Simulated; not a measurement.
Values are calculated unless marked as measured or tabulated.
Question: Level of theory: scalar-relativistic Kohn-Sham, LDA (Slater exchange, Perdew-Wang correlation), spin-polarised, spherical densities, finite nucleus; open shells are filled with parallel spins first (spin-orbit coupling, left out, can overturn this in heavy ions); Fermi nuclear charge, rms radius of each element as measured or else 0.836 A^(1/3) + 0.57 fm (a radial shooting solver on a logarithmic mesh with Libxc functionals). Response by self-consistent Sternheimer equations with the Hartree and adiabatic LDA kernel, the relativistic mass of each level held fixed and spin-orbit coupling left out. For heavy and open-shell atoms this level of theory can miss by tens of per cent. Rank O3+, Hg+, Ga+, Ne2+, Es+, Dy2+ (NIST ground configurations) by static dipole polarisability, largest first.

Answer: Es+ 47.07, Hg+ 18.25, Ga+ 16.70, Dy2+ 9.250, O3+ 1.337, Ne2+ 0.8725 bohr^3.

Time and hardware: 6 timed runs behind this took 0.25 to 2.6 s of wall time each (median 1.2 s), on one thread (processor not recorded).
